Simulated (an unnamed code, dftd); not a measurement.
Species: BOF, charge 0, singlet. BOF (SMILES O=BF).
B3LYP-D3(BJ)/def2-TZVP minimum from the unnamed code:
```
B
O 1 1.2071
F 1 1.2860 2 180.00
```
Charge 0, spin multiplicity 1.

Quantity: enthalpy of formation at 298 K (by atomisation, with harmonic B3LYP-D3(BJ) thermal terms and the atoms' measured values of the G2/97 table; no spin-orbit terms), in kcal/mol. UHF or UKS for unpaired electrons; spin-orbit terms are left out. Correlated methods leave the cores frozen. Rows without X2C or -DK are non-relativistic. CBS(X,Y): correlation extrapolated as X^-3, Hartree-Fock from the larger set (Q,5: extrapolated as (X+1)exp(-9√X)). A bracket is a step between two methods taken in the basis named. Functionals run without relativity, which enters their misses. '+ core + X2C': CCSD(T) terms for core correlation (cc-pwCVTZ) and scalar relativity (cc-pVTZ-DK). Where a partner has so few electrons that a lower coupled-cluster level is exact, that level stands in.

Compared with CCSD(T)/CBS(cc-pVQZ,cc-pV5Z) + [CCSDT(Q) - CCSD(T)]/cc-pVTZ + [CCSDTQ - CCSDT(Q)]/cc-pVDZ + core + X2C (unnamed code): -138.2 kcal/mol.

Costs are rough ratios of core time, to one figure, on one kind of shared machine, summed over the single points of the molecules; atoms, geometries and frequencies are left out. The first row took roughly 0.8 core seconds; short runs hold start-up time.

```
level                                             program  cost relative to the first row  difference (kcal/mol)
-----------------------------------------  --------------  ------------------------------  ---------------------
PBE-D3(BJ)/def2-TZVPD                     unnamed + dftd3                               1                  -14.3
PBE0-D3(BJ)/def2-TZVPD                    unnamed + dftd3                               1                    2.5
PBE0-D4/def2-TZVPD                        unnamed + dftd4                               1                    2.5
wB97X-V/def2-TZVPD                                unnamed                               2                    3.5
CCSD(T)/CBS(cc-pVTZ,cc-pVQZ) + core + X2C         unnamed                              40                   -0.2
CCSDT(Q)/cc-pVTZ                                  unnamed                             200                   11.6
CCSDTQ/cc-pVDZ                                    unnamed                            1000                   33.2
```

The dearest row costs roughly 1000 times the first. Costs within a factor of two don't rank. The table holds for this case alone.
